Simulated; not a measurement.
Reactions of CH$_{5}$AlClFOSi, SMILES `[CH3][Al]([Cl])[SiH](O)F`.

Computed with an electronic-structure code on PBE0-D4/def2-TZVP structures; ΔE is electronic, products minus reactants. CCSD(T)/CBS is the MP2 limit (def2-TZVPP, def2-QZVPP) plus CCSD(T) − MP2 in def2-TZVPP, frozen cores. This one scheme is used for every species. DFT in def2-TZVPP. For Ga outer-core shells are correlated without core-valence functions, which leaves a few kJ/mol of doubt a bond. Scalar relativity is left out up to krypton. One conformer a species, not always the lowest.

```tsv
reaction	B2PLYP (kcal/mol)	r2SCAN-D4 (kcal/mol)	CCSD/CBS(def2) (kcal/mol)	CCSD(T)/CBS(def2) (kcal/mol)
`[CH3][Al]([Cl])[SiH](O)F` + `S[SiH2]Cl` → `O[SiH](F)S[SiH2]Cl` + `[CH3][AlH][Cl]`	-20.4	-21.6	-21.1	-21.3
`[CH3][Al]([Cl])[SiH](O)F` + `O[CH2][GaH2]` → `[CH3][Al]([Cl])[GaH2]` + `OC[SiH](O)F`	-15.4	-16.5	-15.7	-15.5
`[CH3][Al]([Cl])[SiH](O)F` + H₂S → `O[SiH](F)S` + `[CH3][AlH][Cl]`	-19.8	-20.2	-19.8	-19.6
`[CH3][Al]([Cl])[SiH](O)F` + `N[SiH](O)Cl` → `O[Si@H](F)N[Si@H](O)Cl` + `[CH3][AlH][Cl]`	-24.8	-24.7	-25.4	-25.2
`[CH3][Al]([Cl])[SiH](O)F` + `CCBS` → `CC[SiH](O)F` + `[CH3][Al]([Cl])[BH]S`	0.5	0.3	-0.4	-0.6
`[CH3][Al]([Cl])[SiH](O)F` + `[SiH3]S` → `[CH3][Al]([SiH3])[Cl]` + `O[SiH](F)S`	-8.2	-9.5	-8.5	-8.6
`[CH3][Al]([Cl])[SiH](O)F` + `N[Si](O)(F)F` → `O[SiH](F)N[Si](O)(F)F` + `[CH3][AlH][Cl]`	-23.7	-23.8	-24.4	-24.1
`[CH3][Al]([Cl])[SiH](O)F` + CH₃SH → `C[S][Al]([CH3])[Cl]` + `O[SiH2]F`	-31.2	-31.3	-31.4	-31.6
`[CH3][Al]([Cl])[SiH](O)F` + CH₄ → `[CH3][Al]([CH3])[Cl]` + `O[SiH2]F`	-3.7	-2.7	-3.9	-3.6
```

Largest T1 diagnostic: 0.013, for `[CH3][Al]([Cl])[BH]S`.

Wall times of runs on species here (3 to 12 atoms): PBE0-D4/def2-TZVPP single point (23 runs), 0.25 to 6.5 s each on 2 to 4 threads, plus one NVIDIA H100 GPU for 3 of the runs; PBE0-D4/def2-TZVP vibrational analysis (19 runs), 1.7 s to 4.3 min each on 2 to 4 threads, plus one NVIDIA H100 GPU for one of the runs. They ran on various AMD EPYC, Arm Neoverse and Intel Xeon processors (where recorded). Some hosts and some GPUs were shared, so the times are rough. The program was a development build.
